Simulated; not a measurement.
This geometry of CH₃BFS (7 atoms, charge 1, multiplicity 1) is a first-order saddle point.

Theory: RKS LDA/def2-SVP.

```xyz
7
Properties=species:S:1:pos:R:3
C -0.369 1.276 0.251
S 0.684 0.575 -0.766
B 0.447 -1.297 -0.295
F -0.477 -1.900 -0.941
H -0.445 2.385 0.221
H -1.011 0.724 0.971
H 1.171 -1.764 0.557
```

Question: Which two structures does it join? (They come from a converged band through this point; their orientation in space is the band's.)

Answer: No bond is made or broken. The dihedral C1–S2–B3–F4 goes from 0 to 180°.

First end point:

```xyz
7
Properties=species:S:1:pos:R:3
C -0.543 1.205 -0.263
S 0.985 0.664 -0.120
B 0.656 -1.213 0.267
F -0.585 -1.538 0.311
H -0.707 2.280 -0.492
H -1.420 0.532 -0.138
H 1.614 -1.930 0.435
```

Last end point:

```xyz
7
Properties=species:S:1:pos:R:3
C -0.560 1.195 -0.259
S 0.974 0.670 -0.124
B 0.623 -1.194 0.260
F 1.670 -1.906 0.425
H -0.735 2.268 -0.486
H -1.436 0.519 -0.132
H -0.535 -1.552 0.316
```

Question: How far does it lie above each of them?

Answer: 3.5 kcal/mol above the first and 3.7 kcal/mol above the second. This is the barrier of this one path; another mechanism may lie lower. Limits of this set-up: the dipole of an ion depends on the origin.

The run took 58 s on 1 thread of Arm Neoverse V1, with other jobs on the host, peak memory 0.15 GiB.
